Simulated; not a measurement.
The numbers below are computed, except where a source is named.
Md91+, configuration [Ne]. Code: a radial shooting solver on a logarithmic mesh with Libxc functionals. Model: non-relativistic Kohn-Sham, TPSS, spin-polarised, spherical densities, point nucleus; meta-GGA in the generalised Kohn-Sham scheme; relativity is left out, which matters for an element this heavy.

Radial electron density D(r) = 4 pi r^2 rho(r):

| r (bohr) | D(r) (e/bohr) |
|---|---|
| 0.0004969 | 2.036 |
| 0.0006021 | 2.926 |
| 0.0007295 | 4.186 |
| 0.0008839 | 5.957 |
| 0.001071 | 8.422 |
| 0.001298 | 11.81 |
| 0.001572 | 16.41 |
| 0.001905 | 22.52 |
| 0.00229 | 30.11 |
| 0.002775 | 40.09 |
| 0.003362 | 52.30 |
| 0.004074 | 66.56 |
| 0.004936 | 82.23 |
| 0.005981 | 98.05 |
| 0.007247 | 112.1 |
| 0.008781 | 122.2 |
| 0.01064 | 126.3 |
| 0.01289 | 123.8 |
| 0.01562 | 116.6 |
| 0.01893 | 109.4 |
| 0.02293 | 108.2 |
| 0.02779 | 116.8 |
| 0.03367 | 132.6 |
| 0.0408 | 145.3 |
| 0.04904 | 142.8 |
| 0.05942 | 119.0 |
| 0.072 | 80.15 |
| 0.08724 | 41.62 |
| 0.1057 | 15.81 |
| 0.1281 | 4.129 |
| 0.1552 | 0.6857 |
| 0.188 | 0.06592 |

D(r) has 2 maxima, at r = 0.0109, 0.0438 bohr, and minima at 0.0213 bohr, inside which lie 2.06 electrons.

Timing: the calculation behind this took 0.05 s on one thread (processor not recorded).
